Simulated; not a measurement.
Problem. Charge is removed step by step from the 5p3/2 level of Ta+, starting from [Kr] 4d10 4f14 5s2 5p(1/2: 2, 3/2: 4) 5d3 6s1. Method: Dirac Kohn-Sham, PBEsol, spin-unpolarised, spherical densities, point nucleus; open shells fill j = l - 1/2 first; computed with a radial shooting solver on a logarithmic mesh with Libxc functionals. At the starting occupation the eigenvalue is -43.850 eV. Estimate the energy to remove one whole electron from this level, the eigenvalue at the end, and how far E(n) bends from a straight line.

Solution. Delta-SCF 50.204 eV; final eigenvalue -56.838 eV; the deviation from the straight line is -1.626 eV at 0.5 electron removed, the largest on the grid computed. Slater's transition state (half an electron removed) gives 50.135 eV. Integrating minus the eigenvalue over the occupation (Janak's theorem) gives 50.204 eV. The mean slope of the eigenvalue, de/dn, is 13.0 eV per electron.

Run times: 5 timed runs behind this took 0.21 to 0.22 s of wall time each (median 0.21 s), on one thread (processor not recorded).
